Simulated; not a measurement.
Question: Species: Fm0.25+. Configuration: [Rn] 5f10.25 7s2 7p1.5 (fractional occupations, a model configuration). Method: Dirac Kohn-Sham, PBE, spin-unpolarised, spherical densities, finite nucleus; open shells are shared between the two j in proportion to 2j + 1; Fermi nuclear charge, rms radius 5.89 fm (estimated from 0.836 A^(1/3) + 0.57 fm); computed with a radial shooting solver on a logarithmic mesh with Libxc functionals.

Spin-orbit splittings of the eigenvalues, e(l+1/2) - e(l-1/2), with zeta = 2 splitting/(2l+1) and mean radii in bohr:

shell   occ.  splitting (eV)  zeta (eV)  <r> j=l-1/2  <r> j=l+1/2
2p         6            5846       3897      0.03950      0.05089
3p         6            1376      917.4       0.1208       0.1412
3d        10           264.4      105.8       0.1211       0.1270
4p         6           373.6      249.1       0.2760       0.3147
4d        10           66.33      26.53       0.3084       0.3195
4f        14           18.43      5.265       0.3022       0.3075
5p         6               ?          ?       0.5839       0.6648
5d        10           14.40      5.761       0.7256       0.7529
5f     10.25           2.154     0.6154        1.030        1.060
6p         6           16.15      10.77        1.360        1.609
7p       1.5           1.379     0.9191        4.039        4.817

Estimate the 5p splitting.

Answer: 96.89 eV (zeta = 64.59 eV).

Run time: the run behind this took 0.23 s of wall time on one thread (processor not recorded).
